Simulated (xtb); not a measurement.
CH2, triplet, from a rough starting geometry.

Input for xtb:
```
$ xtb mol.xyz --gfn 2 --uhf 2 --opt vtight --json

# file mol.xyz
3

C     -0.00618733     0.27568034     0.01880245
H     -0.99796222    -0.14944669    -0.01878941
H      0.94080753    -0.12331535    -0.03857992
```

Q: What does this run give for the dipole moment, total energy at the end of the optimisation?

A: 
```json
{
 "dipole_moment": "0.67 D",
 "total_energy_at_the_end_of_the_optimisation": "-2.9383 Eh"
}
```
